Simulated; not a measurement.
Cu2+, configuration [Ar] 3d9. All-electron calculation, scalar-relativistic Kohn-Sham, LDA (Slater exchange, Perdew-Wang correlation), spin-unpolarised, spherical densities, point nucleus. Program: a radial shooting solver on a logarithmic mesh with Libxc functionals.

Local quantities along the radius. ELF = 1/(1 + alpha^2) is the electron localisation function; alpha = (tau - tau_W)/tau_unif compares the Pauli kinetic energy density with that of the uniform gas; -r V(r) is the screened charge that the Kohn-Sham potential presents (atomic units); r v_xc is r times the local exchange-correlation potential (hartree bohr); 4 pi r^2 rho is in e/bohr. tau is taken from the large components.

r (bohr)    ELF    alpha  -r V(r)    r v_xc  4 pi r^2 rho
0.0022    1.000  0.01737    28.76  -0.05578         1.017
0.002481  1.000  0.01752    28.73  -0.06244         1.265
0.00282   1.000  0.01777    28.69  -0.07037         1.593
0.003179  1.000  0.01809    28.65  -0.07865         1.972
0.003585  1.000  0.01851    28.60  -0.08783         2.436
0.004042  1.000  0.01905    28.55  -0.09799         2.999
0.004557  1.000  0.01971    28.49   -0.1092         3.680
0.005138  1.000  0.02052    28.43   -0.1215         4.499
0.005793  1.000  0.02152    28.35   -0.1351         5.476
0.006531  0.999  0.02274    28.27   -0.1499         6.634
0.007423  0.999  0.02433    28.17   -0.1671         8.091
0.00837   0.999  0.02618    28.06   -0.1847         9.685
0.009437  0.999  0.02847    27.94   -0.2037         11.51
0.01064   0.999  0.03131    27.81   -0.2240         13.58
0.012     0.999  0.03488    27.66   -0.2457         15.88
0.01353   0.998  0.03942    27.49   -0.2686         18.38
0.01525   0.998  0.04527    27.30   -0.2925         21.05
0.0172    0.997  0.05293    27.09   -0.3173         23.80
0.01954   0.996  0.06391    26.84   -0.3443         26.73
0.02204   0.994  0.07801    26.59   -0.3697         29.32
0.02484   0.991  0.09756    26.30   -0.3948         31.63
0.02801   0.985   0.1252    25.99   -0.4190         33.48
0.03158   0.973   0.1652    25.64   -0.4417         34.73
0.03561   0.952   0.2240    25.27   -0.4624         35.26
0.04015   0.911   0.3117    24.86   -0.4806         35.03
0.04527   0.836   0.4423    24.41   -0.4961         34.07
0.05145   0.705   0.6476    23.90   -0.5100         32.46
0.05801   0.546   0.9112    23.37   -0.5217         30.71
0.06541   0.402    1.219    22.81   -0.5342         29.13
0.07375   0.312    1.484    22.20   -0.5504         28.16
0.08315   0.285    1.582    21.56   -0.5736         28.17
0.09375   0.320    1.458    20.87   -0.6059         29.36
0.1057    0.413    1.193    20.14   -0.6472         31.64
0.1192    0.544   0.9162    19.38   -0.6946         34.60
0.1355    0.676   0.6916    18.52   -0.7468         37.73
0.1527    0.761   0.5602    17.67   -0.7916         39.73
0.1722    0.803   0.4947    16.80   -0.8273         40.04
0.1942    0.806   0.4899    15.90   -0.8497         38.25
0.2189    0.762   0.5589    14.98   -0.8565         34.49
0.2468    0.643   0.7444    14.05   -0.8485         29.47
0.2783    0.447    1.113    13.10   -0.8314         24.31
0.3138    0.270    1.644    12.13   -0.8171         20.23
0.3566    0.202    1.986    11.10   -0.8230         17.98
0.4021    0.252    1.722    10.13   -0.8590         17.99
0.4533    0.405    1.213    9.176   -0.9193         19.45
0.5111    0.587   0.8391    8.233   -0.9877         21.28
0.5763    0.708   0.6430    7.319    -1.048         22.39
0.6498    0.761   0.5602    6.457    -1.089         22.08
0.7326    0.770   0.5464    5.675    -1.106         20.22
0.826     0.745   0.5847    4.990    -1.096         17.19
0.9388    0.682   0.6835    4.377    -1.061         13.39
1.059     0.585   0.8427    3.911    -1.008         9.920
1.193     0.458    1.087    3.540   -0.9427         6.951
1.346     0.324    1.443    3.250   -0.8692         4.644
1.517     0.210    1.938    3.025   -0.7924         2.977
1.711     0.128    2.607    2.850   -0.7150         1.837
1.929     0.075    3.514    2.712   -0.6381         1.087
2.175     0.042    4.803    2.600   -0.5616        0.6115
2.472     0.020    6.948    2.497   -0.4803        0.3074
2.787     0.009    10.38    2.412   -0.4046        0.1477
3.142     0.004    16.63    2.333   -0.3306       0.06387
3.543     0.001    29.04    2.261   -0.2603       0.02438

On this mesh the ELF has minima near r = 0.083, 0.36 bohr, which separate the shells, and maxima near 0.19 (0.81), 0.73 (0.77).

Self-consistent cycle (total energy in hartree, residual of the potential): 1: -1645.516718, 7e+00; 2: -1649.870003, 3e+00; 3: -1651.031551, 7e-01; 4: -1650.984632, 9e-01; 5: -1651.141594, 2e-01; 6: -1651.153595, 1e-01; 7: -1651.156722, 7e-03; 8: -1651.156735, 3e-04; 9: -1651.156736, 9e-04; 10: -1651.156736, 5e-05; 11: -1651.156736, 6e-06; 12: -1651.156736, 6e-07; 13: -1651.156736, 3e-07; 14: -1651.156736, 6e-09.

Run time: the run behind this took 0.08 s of wall time on one thread of Intel Xeon Platinum 8375C. The host was shared, so the time is rough.
